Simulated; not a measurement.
Values are calculated unless marked as measured or tabulated.
Kinetic energies: the exact non-interacting value of the Kohn-Sham orbitals and orbital-free approximations, in hartree. Species: Ac+ [Rn] 7s2; N4+ [He] 2s1. Code: a radial shooting solver on a logarithmic mesh with Libxc functionals. Model: non-relativistic Kohn-Sham, LDA (Slater exchange, Perdew-Wang correlation), spin-polarised, spherical densities, point nucleus. Every spin shell is full or empty, so the densities are truly spherical. Functionals are evaluated on that one density, not self-consistently.

| functional | Ac+ | N4+ |
|---|---|---|
| exact | 23709.4 | 47.7732 |
| Thomas-Fermi | 22655 | 43.021 |
| von Weizsacker | 8092.2 | 44.946 |
| TF + vW/9 | 23554 | 48.015 |
| LC94 | 23718 | 47.923 |
| revAPBEK | 23754 | 48.295 |
| Perdew 92 | 23556 | 48.024 |
| Thakkar | 23520 | 48.022 |
| Pearson | 23521 | 45.874 |
| PG1 | 26531 | 70.825 |
| DePristo-Kress | 23664 | 47.718 |

Timing: of two timed runs behind this, the shorter took 0.08 s of wall time and the longer 0.35 s, on one thread (processor not recorded).
